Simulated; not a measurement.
C₂H₂BF₂N, SMILES `FBC1(F)C=N1`. The species carries charge 0 and has multiplicity 1.

```xyz
8

F    -2.0893   -0.0950    1.1593
B    -1.2094    0.3452    0.2863
C     0.2444   -0.1903    0.3198
F     0.5605   -1.0469    1.3355
C     1.1368   -0.2126   -0.8143
N     1.3774    0.7442   -0.0527
H    -1.5464    1.1495   -0.5322
H     1.5261   -0.6941   -1.7018
```

Problem. List the harmonic frequencies (cm⁻¹, unscaled) at PBE0-D4/def2-TZVP. (Best estimate.)

Solution. The calculation gave: 101, 191, 304, 389, 468, 512, 770, 804, 836, 909, 1032, 1100, 1200, 1272, 1414, 1778, 2641, 3240.

Problem. Is this a minimum?

Solution. Yes, all 18 modes are real.

Problem. Give the ideal-gas thermochemistry at 298.15 K and 1 bar (rigid rotor, harmonic oscillator; point group C1, symmetry number 1).

Solution. Zero-point energy 113.4 kJ/mol; H(298) − E = 130.9 kJ/mol; entropy 318.5 J/(mol·K), of which translation 164.8, rotation 110.1, vibration 43.5; G(298) − E = 36.0 kJ/mol.

Problem. Rotational constants (cm⁻¹)?

Solution. 0.2531, 0.0926, 0.07522.

Wall times of runs on this molecule (8 atoms): PBE0-D4/def2-TZVP relaxation, 36 s; PBE0-D4/def2-TZVP vibrational analysis, 1.9 min. They ran on 2 threads of Intel Xeon 6975P-C. The hosts were shared with other jobs. The program was a development build.
